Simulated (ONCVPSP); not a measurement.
## Pseudopotential generation for Te: ONCV, PBE, non-relativistic.

tellurium, optimised norm-conserving Vanderbilt (ONCV), made with ONCVPSP 4.0.1 (PBE, non-relativistic). Core [Kr] 4d10, reference 5s2 5p3 (charge +1). Waves: 5s: rc 1.90 bohr, ncon 3, nbas 7, qcut 4.2 1/bohr, 2 projectors, debl 3.1 Ha; 5p: rc 2.05 bohr, ncon 4, nbas 7, qcut 3.6 1/bohr, 1 projector. Local part: polynomial inside 1.35 bohr (lpopt 5, dvloc0 3 Ha). Core correction: none.

All-electron outer shells of the reference configuration (PBE, non-relativistic, ld1.x):

| shell | level (eV) | outermost node (bohr) | outermost maximum (bohr) |
| --- | --- | --- | --- |
| 4p | -120.78 | 0.39 | 0.75 |
| 4d | -52.68 | 0.36 | 0.81 |
| 5s | -22.16 | 0.95 | 1.84 |
| 5p | -13.70 | 1.01 | 2.14 |

**Question.** Is a potential produced?

**Answer.** No. ONCVPSP 4.0.1 stopped with "ERROR pspot: first pseudo wave function has node, program will stop": the optimised pseudo-wave of the first projector has a node, so the radial equation cannot be inverted for a potential. It happened in the s channel.

Run time: the ONCVPSP run behind this lasted 0.31 s of wall time on one thread (processor not recorded).
